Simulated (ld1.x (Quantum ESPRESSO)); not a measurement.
## Building the TM potential for Cr (PW91, fully relativistic).

ld1.x (Quantum ESPRESSO) 7.5 input, shortened:

```
&input
   title='Cr', zed=24., rel=2, dft='PW91', iswitch=3,
   config='[Ar] 3d5 4s1 4p0', rel_dist='average'
 /
 &inputp
   pseudotype=2, tm=.true., lloc=1,
   nlcc=.false.
 /
3
4S  1  0   1.00   0.00  2.45  2.45  0.0
3D  3  2   5.00   0.00  1.10  1.10  0.0
4P  2  1   0.00   0.00  3.40  3.40  0.0
 &test
   configts(1)='3d5 4s1 4p0'
 /
```

Open shells are filled in proportion to 2j + 1 (rel_dist='average').

All-electron outer shells of the reference configuration (PW91, scalar-relativistic, ld1.x):

| shell | level (eV) | outermost node (bohr) | outermost maximum (bohr) |
| --- | --- | --- | --- |
| 3s | -73.98 | 0.36 | 0.78 |
| 3p | -45.47 | 0.33 | 0.80 |
| 4s | -4.05 | 1.12 | 2.74 |
| 3d | -2.97 | – | 0.84 |
| 4p | -1.03 | 1.25 | 3.89 |

(1) Estimate the cutoffs (Ry, on a coarse ladder) from which the occupation-weighted sum of valence levels, in a spherical-Bessel basis at the reference potential, stays within 10 and 1 mRy of its value at 400 Ry.

(2) Does the potential have ghost states?

(3) Which valence shell sets the plane-wave cutoff?

Results:

(1) 160 Ry and 180 Ry.

(2) Ghost state, extra bound levels that the all-electron valence spectrum of the same l lacks: s at -8.1 eV. A true bound ghost makes a file unfit for plane-wave use.

(3) 3d: its level needs 160 Ry to come within 1 mRy, against 15 Ry for 4s.

Its largest configuration-test error is -2728 meV (3d2 4s0 4p0), which is poor. 1 of 7 tests not solved or not reliable. Not counted: 3d4 4s2 4p0 (solver errors, printed error -242 eV).

The calculation behind this took 3.2 s on one thread (processor not recorded).
